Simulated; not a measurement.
Calculated with an electronic-structure code (gas phase, PBE0-D4/def2-TZVP geometries, no zero-point term in ΔE). CCSD(T)/CBS is the MP2 limit (def2-TZVPP, def2-QZVPP) plus CCSD(T) − MP2 in def2-TZVPP, frozen cores. This one scheme is used for every species. For Se outer-core shells are correlated without core-valence functions, which leaves a few kJ/mol of doubt a bond. Scalar relativity is left out up to krypton. Each species was taken in one conformer, which may not be the lowest.

Reaction (formal exchange of groups at the Se–Si bond): `CO[SiH](F)[Se]C` + `[OH][AlH2]` → `C[Se][AlH][OH]` + `CO[SiH2]F`

```
          species  HF/def2-TZVPP energy (Eh)
`CO[SiH](F)[Se]C`                -2943.14941
     `[OH][AlH2]`                 -318.61358
 `C[Se][AlH][OH]`                -2757.56122
      `CO[SiH2]F`                 -504.22681
```

Task: Work out ΔE.

Result: ΔE = (-2757.56122) + (-504.22681) − (-2943.14941) − (-318.61358) = -0.02504 Eh = -65.7 kJ/mol. CCSD(T)/CBS gives -56.6 kJ/mol.

Largest T1 diagnostic among the species: 0.012.

The D4 term adds +7.1 kJ/mol with B3LYP and +4.0 kJ/mol with PBE0; it sums over pairs of atoms, weighted by their polarisabilities, and B3LYP, whose exchange is more repulsive, gets the larger term. In def2-TZVPP, CCSD(T) changes the Hartree–Fock value by +7.7 kJ/mol (the triples alone add +1.1 kJ/mol) and MP2 changes it by +8.0 kJ/mol.

B3LYP here is the variant with VWN-RPA as its local correlation; programs differ in this.

Wall times of runs on species here (5 to 13 atoms): PBE0-D4/def2-TZVPP single point (4 runs), 0.7 to 3.1 s each on 2 to 4 threads, plus one NVIDIA H100 GPU for one of the runs; PBE0-D4/def2-TZVP vibrational analysis (2 runs), 22 s to 2.1 min each on 2 threads. They ran on AMD EPYC 7R13 or Arm Neoverse V2 (where recorded). Some hosts and some GPUs were shared, so the times are rough. The program was a development build.
